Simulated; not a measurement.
Te IV, configuration [Kr] 4d10 5p1 4f2 (not the ground configuration).

All-electron calculation, scalar-relativistic Kohn-Sham, BP86, spin-polarised, spherical densities, finite nucleus; open shells are filled with parallel spins first (spin-orbit coupling, left out, can overturn this in heavy ions); Fermi nuclear charge, rms radius 4.7423 fm. Program: a radial shooting solver on a logarithmic mesh with Libxc functionals.

Energy parts (eV):
total: -184797.601
kinetic: 193611.706
electron-nucleus: -445261.271
Hartree: 71631.293
exchange-correlation: -4779.329

Orbitals (lengths in bohr, moments of r in powers of bohr; <r^-3> diverges for s and p1/2; r(90%) holds 90 % of the orbital's charge):
orbital  occ.  eigenvalue (eV)      <r^4>  r(90%)  <r^-3>      <r>
1s up       1        -31670.59  2.871e-06  0.0500       -  0.02781
1s down     1        -31670.56  2.871e-06  0.0500       -  0.02781
2s up       1        -4887.959  0.0004924   0.185       -   0.1198
2s down     1        -4887.955  0.0004924   0.185       -   0.1198
2p up       3        -4392.048  0.0003553   0.170    5397   0.1047
2p down     3        -4392.027  0.0003553   0.170    5397   0.1047
3s up       1        -1001.773    0.02139   0.473       -   0.3221
3s down     1        -1001.696    0.02138   0.473       -   0.3220
3p up       3        -840.5271    0.02251   0.480    1021   0.3201
3p down     3        -840.4462    0.02250   0.480    1021   0.3201
3d up       5        -596.6492    0.01991   0.466   140.7   0.2967
3d down     5        -596.5834    0.01990   0.466   140.7   0.2966
4s up       1        -200.1080     0.6433    1.10       -   0.7642
4s down     1        -199.7695     0.6398    1.10       -   0.7636
4p up       3        -150.1159     0.8993    1.20   194.5   0.8202
4p down     3        -149.7210     0.8895    1.20   195.1   0.8188
4d up       5         -77.2046      2.024    1.47   19.75   0.9637
4d down     5         -76.5877      1.944    1.46   19.98   0.9570
5s up       0         -47.0719      23.31    2.71       -    1.894
5s down     0         -44.7228      22.94    2.70       -    1.881
5p up       1         -35.6410      41.44    3.14   26.16    2.179
5p down     0         -33.1291      42.48    3.16   26.62    2.180
5d up       0         -20.9676      138.4    4.25   2.128    2.932
4f up       2         -15.1120      137.1    4.31  0.4551    2.631
6p up       0         -15.1098      665.5    6.23   8.032    4.431
5f up       0          -8.2766       2368    8.70  0.2438    5.718

The highest occupied level is 4f up at -15.112 eV. The configuration is held as typed, so some empty levels lie below it. Summed over all electrons, <r^2> = 41.11 bohr^2, which gives a Langevin (diamagnetic) susceptibility term of -32.6 x 10^-6 cm^3/mol. The density falls to 0.001 e/bohr^3 at r = 4.32 bohr.

The run behind this took 0.33 s on one thread (processor not recorded).
